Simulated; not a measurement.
All-electron atom: Po2+ in [Hg] 6p2 (the NIST ground configuration). Method: non-relativistic Kohn-Sham, LDA (Slater exchange, Perdew-Wang correlation), spin-polarised, spherical densities, point nucleus; open shells are filled with parallel spins first (spin-orbit coupling, left out, can overturn this in heavy ions); relativity is left out, which matters for an element this heavy; computed with a radial shooting solver on a logarithmic mesh with Libxc functionals.

Radial electron density D(r) = 4 pi r^2 rho(r):

r (bohr),D(r) (e/bohr),spin D(r)
0.002701,24.81,-0.0000399
0.003661,38.80,-0.0000315
0.004922,56.83,0.0000448
0.00667,78.12,0.000338
0.00904,97.44,0.00121
0.01225,107.9,0.00338
0.0166,105.9,0.00800
0.02232,100.0,0.0155
0.03026,108.1,0.0238
0.041,135.8,0.0242
0.05557,153.4,0.00862
0.07471,138.3,-0.00467
0.1013,129.3,0.0208
0.1372,145.3,0.0471
0.186,119.8,0.00473
0.2521,88.17,0.0325
0.3389,101.7,0.0892
0.4593,75.36,0.0000879
0.6225,34.40,0.141
0.8436,26.95,0.187
1.134,18.40,-0.0305
1.537,7.662,0.429
2.083,3.450,1.08
2.823,1.529,0.832
3.826,0.3522,0.244
5.144,0.03215,0.0260
6.972,0.0007751,0.000700

D(r) has 4 maxima, at r = 0.0135, 0.0556, 0.141, 0.350 bohr, and minima at 0.0232, 0.0942, 0.252 bohr, inside which lie 1.93, 11.49, 30.56 electrons.

Run time: the calculation behind this took 0.32 s of wall time on one thread (processor not recorded).
